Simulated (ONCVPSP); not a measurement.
# Building the ONCV potential for N (PBE, scalar-relativistic).

| Property | Result |
| --- | --- |
| Element | nitrogen |
| Generator | ONCVPSP 4.0.1 |
| Type | optimised norm-conserving Vanderbilt (ONCV) |
| Functional | PBE |
| Relativity | scalar-relativistic |
| Frozen core | [He] |
| Valence charge | 5 |
| Reference configuration | 2s2 2p2 (charge +1) |
| Partial waves | 2s: rc 0.40 bohr, ncon 4, nbas 7, qcut 16.2 1/bohr, 2 projectors, debl 2.1 Ha; 2p: rc 2.25 bohr, ncon 4, nbas 9, qcut 5.7 1/bohr, 2 projectors, debl 2.6 Ha |
| Local potential | polynomial inside 0.30 bohr (lpopt 5, dvloc0 0 Ha) |
| Core correction | none |

All-electron outer shells of the reference configuration (PBE, scalar-relativistic, ld1.x):

| shell | level (eV) | outermost node (bohr) | outermost maximum (bohr) |
| --- | --- | --- | --- |
| 1s | -401.68 | – | 0.15 |
| 2s | -32.46 | 0.32 | 0.99 |
| 2p | -20.69 | – | 0.92 |

Question: Does the generator finish with these settings?

Answer: No. ONCVPSP 4.0.1 stopped with "ERROR pspot: first pseudo wave function has node, program will stop": the optimised pseudo-wave of the first projector has a node, so the radial equation cannot be inverted for a potential. It happened in the s channel.

The ONCVPSP run behind this lasted 0.33 s of wall time on one thread (processor not recorded).
